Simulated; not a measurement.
Reactions of `C[SiH](F)S`.

Program: an electronic-structure code. Geometries: PBE0-D4/def2-TZVP. ΔE: electronic, gas phase. CCSD(T)/CBS adds triple-zeta CCSD(T) − MP2 to the extrapolated MP2 energy (def2 sets, frozen cores). This one scheme is used for every species, atoms too. DFT in def2-TZVPP. No spin–orbit coupling; open shells (•) take unrestricted orbitals. Spin–orbit coupling would lower the free atoms: a little for Cl, F. Each species was taken in one conformer, which may not be the lowest.

| reaction | CCSD(T)/CBS(def2) (eV) |
| --- | --- |
| `C[SiH](F)S` + `[SiH3]`• → `C[SiH](F)[S]`• + SiH₄ | ? |
| `C[SiH](F)S` + Cl• → `C[SiH](F)[S]`• + HCl | -0.55 |
| `C[SiH](F)S` + PH₃ → `C[SiH](F)P` + H₂S | ? |
| `C[SiH](F)S` + `[OH][AlH2]` → `C[SiH](F)[O][AlH2]` + H₂S | -0.75 |
| `C[SiH](F)S` + CH₃NH₂ → `CN[SiH](C)F` + H₂S | -0.07 |
| `C[SiH](F)S` + `O[SiH2]O` → `C[SiH](F)O[SiH2]O` + H₂S | -0.70 |
| `C[SiH](F)S` + CH₃OH → `OC[SiH](F)S` + CH₄ | 0.12 |
| `C[SiH](F)S` + F• → `C[SiH](F)[S]`• + H–F | -2.06 |
| `C[SiH](F)S` + `N[SiH](Cl)Cl` → `C[SiH](F)N[SiH](Cl)Cl` + H₂S | ? |
| `C[SiH](F)S` + CH₃OH → `CO[SiH](C)S` + H–F | 0.37 |

(1) Fill in the missing values. (An estimate is asked.)

Largest T1 diagnostic: 0.015, for `[SiH3]`•.

Results:

(1) The program gave: `C[SiH](F)S` + `[SiH3]`• → `C[SiH](F)[S]`• + SiH₄: -0.10 eV; `C[SiH](F)S` + PH₃ → `C[SiH](F)P` + H₂S: +0.50 eV; `C[SiH](F)S` + `N[SiH](Cl)Cl` → `C[SiH](F)N[SiH](Cl)Cl` + H₂S: -0.14 eV.

Wall-clock times of runs on species here (2 to 13 atoms): PBE0-D4/def2-TZVPP single point (21 runs), 0.15 to 9.5 s each on 2 to 4 threads, plus one NVIDIA H100 GPU for 3 of the runs; PBE0-D4/def2-TZVP vibrational analysis (16 runs), 1.2 s to 3.5 min each on 2 to 4 threads. They ran on various AMD EPYC and Arm Neoverse processors (where recorded). Some hosts and some GPUs were shared with other jobs. The program was a development build.
